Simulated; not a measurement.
Problem. The mean radii <r> (bohr) of the occupied orbitals of an atom or ion are listed with their occupations. Calculated with a radial shooting solver on a logarithmic mesh with Libxc functionals: Dirac Kohn-Sham, BP86, spin-unpolarised, spherical densities, point nucleus.

| orbital | occ. | <r> |
|---|---|---|
| 1s1/2 | 2 | 0.01503 |
| 2s1/2 | 2 | 0.06244 |
| 2p1/2 | 2 | 0.05099 |
| 2p3/2 | 4 | 0.06039 |
| 3s1/2 | 2 | 0.1606 |
| 3p1/2 | 2 | 0.1513 |
| 3p3/2 | 4 | 0.1675 |
| 3d3/2 | 4 | 0.1448 |
| 3d5/2 | 6 | 0.1496 |
| 4s1/2 | 2 | 0.3246 |
| 4p1/2 | 2 | 0.3202 |
| 4p3/2 | 4 | 0.3441 |
| 4d3/2 | 0.8 | 0.3311 |
| 4d5/2 | 1.2 | 0.3377 |

Name the element and its charge. Open shells, if any, are shared by 2j + 1.

Solution. Z = 86, radon, charge +48: Rn48+ in [Kr] 4d2. The 1s radius gives Z: for a bare nucleus <r> = (2 gamma + 1)/(2Z) with gamma = sqrt(1 - (Z/c)^2), 0.01487 bohr for Z = 86, and screening makes it slightly larger (0.01503 here). The occupations add up to 38, and the charge is Z minus that.

Timing: the calculation behind this needed 0.15 s (wall time) on one thread (processor not recorded).
